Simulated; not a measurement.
C₉H₇NO₂RuS⁺, that is Ru(C5H4Me)(CO)2(SCN) with one electron fewer. Charge 1, multiplicity 2. Geometry r2SCAN-D4/def2-SVP; atoms count from 1.

| atom | x (Å) | y (Å) | z (Å) |
| --- | --- | --- | --- |
| Ru1 | -0.590 | -0.144 | -0.912 |
| C2 | 0.942 | 0.109 | 0.806 |
| C3 | 1.449 | 1.357 | 1.432 |
| C4 | -0.177 | -0.690 | 1.253 |
| C5 | -0.234 | -1.879 | 0.471 |
| C6 | 0.813 | -1.819 | -0.514 |
| C7 | 1.527 | -0.595 | -0.302 |
| H8 | 2.011 | 1.976 | 0.720 |
| H9 | 2.139 | 1.079 | 2.249 |
| H10 | 0.643 | 1.947 | 1.890 |
| H11 | -0.847 | -0.429 | 2.075 |
| H12 | -0.952 | -2.692 | 0.596 |
| H13 | 1.056 | -2.589 | -1.248 |
| H14 | 2.396 | -0.258 | -0.872 |
| C15 | -1.945 | -1.099 | -1.848 |
| O16 | -2.730 | -1.720 | -2.395 |
| C17 | -0.013 | 0.590 | -2.569 |
| O18 | 0.390 | 0.999 | -3.555 |
| S19 | -2.019 | 1.664 | -0.570 |
| C20 | -1.950 | 1.973 | 1.072 |
| N21 | -1.910 | 2.219 | 2.221 |

In the def2 sets Ru takes a core potential; there is no spin–orbit coupling. No other spin state of charge 1 was run.

Q: Estimate the Mulliken populations from the PBE0/def2-SVP orbitals of the program.

A: 
```
atom  charge (e)  spin (α − β)  d electrons
 Ru1       -0.55          0.33         7.20
  C2       -0.20          0.06            –
  C3        0.06          0.00            –
  C4        0.03         -0.01            –
  C5        0.04          0.03            –
  C6        0.04         -0.01            –
  C7        0.03          0.00            –
  H8        0.09          0.00            –
  H9        0.11          0.01            –
 H10        0.09          0.00            –
 H11        0.11          0.00            –
 H12        0.12          0.00            –
 H13        0.12          0.00            –
 H14        0.11          0.00            –
 C15        0.29          0.01            –
 O16        0.05          0.00            –
 C17        0.28          0.00            –
 O18        0.04          0.00            –
 S19        0.20          0.49            –
 C20       -0.08         -0.13            –
 N21        0.01          0.21            –
```
Mulliken values and Mayer orders depend strongly on the basis.

Q: Where does the spin sit?

A: Summed by element: Ru 0.33, C -0.04, H 0.01, O 0.00, S 0.49, N 0.21, of 1 unpaired in all. Largest on single atoms: S19 0.49, Ru1 0.33, N21 0.21.

Q: And the Mayer bond orders between bonded heavy atoms (over 0.3)?

A: Ru1–C2 0.35 (2.32 Å); Ru1–C4 0.41 (2.27 Å); Ru1–C5 0.43 (2.25 Å); Ru1–C6 0.46 (2.22 Å); Ru1–C7 0.44 (2.25 Å); Ru1–C15 1.07 (1.90 Å); Ru1–C17 1.07 (1.90 Å); Ru1–S19 1.01 (2.33 Å); C2–C3 1.13 (1.49 Å); C2–C4 1.07 (1.45 Å); C2–C7 1.11 (1.44 Å); C4–C5 1.13 (1.42 Å); C5–C6 1.06 (1.44 Å); C6–C7 1.08 (1.43 Å); C15–O16 2.48 (1.14 Å); C17–O18 2.47 (1.14 Å); S19–C20 1.14 (1.67 Å); C20–N21 2.76 (1.17 Å).
